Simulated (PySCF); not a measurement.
**Ionisation energy of Md⁶⁰⁺ by level of theory**

Md⁶⁰⁺ [Kr] 4d5 (6S) → Md⁶¹⁺ [Kr] 4d4 (5D), as a difference of total energies. Computed with PySCF 2.14 in an even-tempered Gaussian basis (18 s from 9.2 bohr⁻², ratio 2.5; 14 p from 12 bohr⁻², ratio 2.5; 8 d from 12 bohr⁻², ratio 2.5; 4 f from 53 bohr⁻², ratio 2.7; 3 g from 79 bohr⁻², ratio 2.7), with the spin-free X2C one-electron Hamiltonian (Gaussian nucleus). Correlated levels: outer shells: [Ar] 3d10 frozen; virtual orbitals above 40 to 60 times the deepest correlated orbital energy dropped. The calculations carry no spin-orbit coupling.

| method | ionisation energy (eV) |
| --- | --- |
| UHF | 3981.0 |
| LDA | 3980.0 |
| PBE | 3980.2 |
| PBE0 | 3980.9 |
| r2SCAN | 3981.8 |
| MP2 (outer shells) | 3980.9 |
| SCS-MP2 (outer shells) | 3980.7 |

Spin-orbit coupling is strong in these open shells (close to jj coupling). The scalar numbers leave it out and a first-order estimate fails, so it can dominate the gap to the real levels.

Breit and QED terms and the two-electron picture change are absent.

For comparison: 3926 ± 10 eV (theoretical estimate listed by NIST; NIST Atomic Spectra Database, ionization energies).
